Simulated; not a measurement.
`FC#C[TeH]` + H₂ → `C#C[TeH]` + H–F at 400 K and 1 bar (hydrogenolysis of a C–F bond).

Program: an electronic-structure code. Geometries: PBE0-D4/def2-TZVP. ΔE: electronic, gas phase. CCSD(T)/CBS is the MP2 limit (def2-TZVPP, def2-QZVPP) plus CCSD(T) − MP2 in def2-TZVPP, frozen cores. This one scheme is used for every species. def2 core potentials past Kr. For Te outer-core shells are correlated without core-valence functions, which leaves a few kJ/mol of doubt a bond.

```json
{"species": "`FC#C[TeH]`", "CCSD(T)/CBS energy (Eh)": "-444.10206", "H − E (kJ/mol)": "71.1", "S (J/(mol·K))": "333.7"}
{"species": "H₂", "CCSD(T)/CBS energy (Eh)": "-1.17544", "H − E (kJ/mol)": "38.0", "S (J/(mol·K))": "139.0"}
{"species": "`C#C[TeH]`", "CCSD(T)/CBS energy (Eh)": "-344.94570", "H − E (kJ/mol)": "85.7", "S (J/(mol·K))": "307.5"}
{"species": "H–F", "CCSD(T)/CBS energy (Eh)": "-100.39570", "H − E (kJ/mol)": "36.5", "S (J/(mol·K))": "182.2"}
```

H − E and S are ideal-gas, rigid-rotor, harmonic terms from PBE0-D4/def2-TZVP. For small species the MP2-based limit differs from directly extrapolated CCSD(T) by up to some mEh (0.8 for H₂); such offsets cancel only in part. 1 Eh = 2625.50 kJ/mol, R = 8.31446 J/(mol·K).

Q: By hand: ΔE, ΔH, ΔS and ΔG.

A: ΔE = (-344.94570) + (-100.39570) − (-444.10206) − (-1.17544) = -0.06390 Eh = -167.8 kJ/mol. Δ(H − E) = 85.7 + 36.5 − 71.1 − 38.0 = 13.1, so ΔH = -154.7 kJ/mol. ΔS = 307.5 + 182.2 − 333.7 − 139.0 = 17.0 J/(mol·K). ΔG = -154.7 − 400 × (17.0)/1000 = -161.5 kJ/mol.

Q: By hand: the equilibrium constant, and the temperature at which ΔG would vanish if ΔH and ΔS stayed fixed.

A: log₁₀ K = −ΔG/(RT ln 10) = 21.1. ΔH and −TΔS have one sign here, so there is no such temperature.

ΔH outweighs TΔS. A doubt of 5 kJ/mol in ΔE shifts log₁₀ K by 0.7 here. These are equilibria of isolated gas molecules and say nothing of rates. Largest T1 diagnostic: 0.013 (customary marks: 0.02 for closed shells, 0.045 for open ones).

Wall times of runs on species here (2 to 5 atoms): CCSD(T)/def2-QZVPP single point (2 runs), 0.15 to 0.75 s each; PBE0-D4/def2-TZVPP single point (4 runs), 0.05 to 2.2 s each; PBE0-D4/def2-TZVP relaxation (4 runs), 0.15 to 23 s each; MP2/def2-QZVPP single point (2 runs), 8 to 11 s each; CCSD(T)/def2-TZVPP single point (4 runs), 0.1 to 59 s each; PBE0-D4/def2-TZVP vibrational analysis (4 runs), 0.15 to 65 s each. They ran on 2 threads of Arm Neoverse V1 (where recorded). Some hosts were shared with other jobs. The program was a development build.
